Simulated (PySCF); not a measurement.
# Field gradients at the hydrogen positions

Compound: C₈H₁₄OP (charge +1).
Cartesian coordinates in Å at the GFN2-xTB level; atoms count from 1:
```xyz
24
C8H14OP angstrom
C     -2.8225   -1.8540    1.6248
C     -1.9727   -1.6212    0.8155
C     -0.9365   -1.3389   -0.1588
P     -0.2831    0.3261    0.1897
C     -1.7212    1.4053    0.0987
C     -2.1645    2.0818    1.1483
C      0.8592    0.9594   -1.0911
C      1.8936   -0.0574   -1.5618
C      2.7340   -0.5193   -0.3778
O      1.8094   -0.8263    0.6552
H     -3.5737   -2.0848    2.3211
H     -1.3643   -1.3179   -1.1691
H     -0.1471   -2.0910   -0.1090
H      0.1070    0.4652    1.4975
H     -2.2220    1.4635   -0.8600
H     -1.6759    2.0283    2.1091
H     -3.0328    2.7169    1.0910
H      1.3430    1.8523   -0.6847
H      0.2226    1.2704   -1.9263
H      1.3902   -0.9174   -2.0063
H      2.5375    0.3901   -2.3175
H      3.3236   -1.4012   -0.6464
H      3.4115    0.2790   -0.0529
H      2.2727   -1.1892    1.4184
```

Level: PBE0/pcSseg-1 (PySCF, non-relativistic); Q(2H) = 0.00286 b; rigid geometry, the same for H and D, with no vibrational averaging.

Problem. Rank these positions by the coupling χzz of a deuteron there, largest first.
A. H24 (hydroxyl hydrogen)
B. H21 (methylene hydrogen)
C. H15 (vinylic hydrogen)
D. H17 (vinylic hydrogen)
E. H14 (P–H hydrogen)
F. H23 (methylene hydrogen)

Solution. A (310 kHz), D (219 kHz), C (215 kHz), B (203 kHz), F (190 kHz), E (141 kHz).

Problem. What are Vzz, η and χzz (234.96 MHz × Q × Vzz) at all hydrogens?

Solution. 
```csv
atom,bonded to,bond length (Å),Vzz (au),η,χzz (kHz)
H11,C1,1.050,0.3872,0.01,260
H12,C3,1.097,0.2879,0.03,194
H13,C3,1.091,0.2961,0.03,199
H14,P4,1.372,0.2095,0.03,141
H15,C5,1.083,0.3193,0.08,215
H16,C6,1.079,0.3236,0.04,217
H17,C6,1.077,0.3262,0.02,219
H18,C7,1.094,0.2950,0.04,198
H19,C7,1.095,0.2918,0.05,196
H20,C8,1.091,0.2989,0.04,201
H21,C8,1.089,0.3024,0.03,203
H22,C9,1.094,0.2862,0.07,192
H23,C9,1.096,0.2829,0.07,190
H24,O10,0.964,0.4609,0.14,310
```

Problem. Average by the element that carries the hydrogen.

Solution. on C: 207 kHz over 12 positions, mean bond length 1.087 Å; on P: 141 kHz over 1 position, mean bond length 1.372 Å; on O: 310 kHz over 1 position, mean bond length 0.964 Å.

Problem. How does χzz go with the bond length over the 12 C–H bonds?

Solution. A straight-line fit has a slope of -14.5 kHz for each 0.01 Å, with a correlation coefficient of -1.00, over lengths from 1.050 to 1.097 Å. The longer bonds have the smaller couplings here.

Isolated species at its GFN2-xTB geometry (one conformer only). GFN2-xTB bond lengths can be off by several hundredths of an ångström, more for odd bonds, and the gradients follow them. With a basis this small, the couplings can be 20 % off.

Cost: the PBE0/pcSseg-1 NMR shielding run behind this (24 atoms in its input) needed 3.2 min of wall time on one thread (processor not recorded).
